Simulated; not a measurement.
Reactions of `N[Si]1(F)CN1`.

Gas-phase electronic energies from the program, PBE0-D4/def2-TZVP geometries. CCSD(T)/CBS is the MP2 limit (def2-TZVPP, def2-QZVPP) plus CCSD(T) − MP2 in def2-TZVPP, frozen cores. This one scheme is used for every species, atoms too. For atomizations the MP2-based limit and the directly extrapolated one differ by several kJ/mol either way, and by 10 to 25 for some Ge, Se and Sn compounds, so smaller differences from it don't rank the levels. Functionals use def2-TZVPP. Open shells (•) are unrestricted, without spin–orbit coupling. Spin–orbit coupling would lower the free atoms: a little for C, F, Si. Each species was taken in one conformer, which may not be the lowest.

```tsv
reaction	CCSD(T)/CBS(def2) (kcal/mol)
`N[Si]1(F)CN1` → C• + F• + 5 H• + 2 N• + Si•	906.0
`N[Si]1(F)CN1` + H₂ → `N[SiH]1CN1` + H–F	29.6
`N[Si]1(F)CN1` + H₂O → `N[Si]1(O)CN1` + H–F	?
`N[Si]1(F)CN1` + HCl → `N[Si]1(Cl)CN1` + H–F	9.0
`N[Si]1(F)CN1` + CH₄ → `C[Si]1(F)CN1` + NH₃	15.6
`N[Si]1(F)CN1` + H₂ → `F[SiH]1CN1` + NH₃	?
```

Q: Fill in the missing values. (An estimate is asked.)

A: Computed: `N[Si]1(F)CN1` + H₂O → `N[Si]1(O)CN1` + H–F: +10.2 kcal/mol; `N[Si]1(F)CN1` + H₂ → `F[SiH]1CN1` + NH₃: +12.3 kcal/mol.

Largest T1 diagnostic: 0.012, for Si•.

Wall-clock times of runs on species here (2 to 11 atoms): PBE0-D4/def2-TZVPP single point (12 runs), 0.05 to 4.7 s each; MP2/def2-QZVPP single point (6 runs), 10 to 21 s each. They ran on 2 to 4 threads of various AMD EPYC, Arm Neoverse and Intel Xeon processors (where recorded). Some hosts were shared with other jobs. The program was a development build.
